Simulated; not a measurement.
```yaml
crystal:
  periodic: [false, false, false]
  atoms:
    - {symbol: Pt, position_ang: [0.002805, -0.002405, -0.019873]}
    - {symbol: H, position_ang: [0.156151, -0.146437, -1.589963]}
    - {symbol: P, position_ang: [1.117449, 1.963113, -0.136123]}
    - {symbol: C, position_ang: [1.468458, 3.001044, 1.203899]}
    - {symbol: C, position_ang: [2.164895, 4.203816, 1.047371]}
    - {symbol: C, position_ang: [2.641522, 4.680883, -0.188224]}
    - {symbol: C, position_ang: [2.463637, 3.991004, -1.400675]}
    - {symbol: C, position_ang: [1.797317, 2.763487, -1.512500]}
    - {symbol: H, position_ang: [1.109475, 2.653736, 2.186424]}
    - {symbol: H, position_ang: [2.351024, 4.813426, 1.947633]}
    - {symbol: H, position_ang: [3.179896, 5.640578, -0.206894]}
    - {symbol: H, position_ang: [2.872373, 4.441475, -2.320510]}
    - {symbol: H, position_ang: [1.691831, 2.274688, -2.493515]}
    - {symbol: Cl, position_ang: [-0.234244, 0.220537, 2.398763]}
    - {symbol: P, position_ang: [-1.103471, -1.975876, 0.008626]}
    - {symbol: C, position_ang: [-1.752542, -2.745625, 1.416487]}
    - {symbol: C, position_ang: [-2.426244, -3.969366, 1.347881]}
    - {symbol: C, position_ang: [-2.639718, -4.683197, 0.153503]}
    - {symbol: C, position_ang: [-2.193461, -4.234506, -1.102259]}
    - {symbol: C, position_ang: [-1.493266, -3.037451, -1.302173]}
    - {symbol: H, position_ang: [-1.601075, -2.210534, 2.368190]}
    - {symbol: H, position_ang: [-2.812606, -4.398982, 2.287449]}
    - {symbol: H, position_ang: [-3.182308, -5.639320, 0.204278]}
    - {symbol: H, position_ang: [-2.406392, -4.860966, -1.984544]}
    - {symbol: H, position_ang: [-1.171507, -2.743132, -2.313233]}
basis:
  gaussian: {orbitals: def2-TZVP}
total_charge: 1
magnetization: {spin_polarized: true, initial_magnetization: 1}
hamiltonian: {xc: pbe0, dispersion: d4}
scf: {omitted_lower_state_checks: [starts]}
output: {orbitals: {seedname: orbitals}}
```

```sh
$ dft run in.yaml --threads 6 --pin off --events-out ev --progress --plain --max-ram 7833MiB
```

Question: Does this run fit into the memory that it is given?

Answer: No. It has 527 basis functions, and the program plans for 9 GiB where 8 GiB are given.

The PBE0-D4/def2-TZVP single point behind this (25 atoms in its input) lasted 21 s of wall time on 6 threads of AMD EPYC. The host was shared, so the time is rough. The program was a development build.
